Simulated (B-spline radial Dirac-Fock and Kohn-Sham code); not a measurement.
**Cf⁶⁰⁺: scattering cross sections and density moments**

System: Cf⁶⁰⁺, configuration 1s2 2s2 2p6 3s2 3p6 3d10 4s2 4p6 4d2.

Model: Dirac-Fock densities. Program: a radial atomic solver.

- Sum of ⟨r⟩: 5.508 bohr
- Sum of ⟨r²⟩: 1.244 bohr²
- Sum of ⟨1/r⟩: 756.17 per bohr
- Langevin diamagnetic susceptibility: -0.985 × 10⁻⁶ cm³/mol
- Lamb shielding (α²/3)Σ⟨1/r⟩: 13420 ppm

Coherent scattering is the Thomson cross section weighted by f₀², without anomalous dispersion; incoherent scattering is Klein-Nishina weighted by S. The Lamb formula is the non-relativistic shielding expression. Electron correlation is left out. A dash stands where the photon energy is too low for the impulse approximation behind that column.

| hν (keV) | coherent (b) | incoherent (b) | incoherent per electron (b) |
| --- | --- | --- | --- |
| 2 | 954.6 | – | – |
| 5 | 924.3 | – | – |
| 10 | 830.0 | – | – |
| 17.4793 | 650.6 | – | – |
| 30 | 416.1 | 6.409 | 0.169 |
| 50 | 232.0 | 9.262 | 0.244 |
| 200 | 27.49 | 12.53 | 0.330 |
| 1000 | 1.460 | 7.781 | 0.205 |

Incoherent scattering overtakes coherent scattering between 200 and 1000 keV.

Values without a named source are computed, but for edge energies of neutral atoms, which are taken from tables.
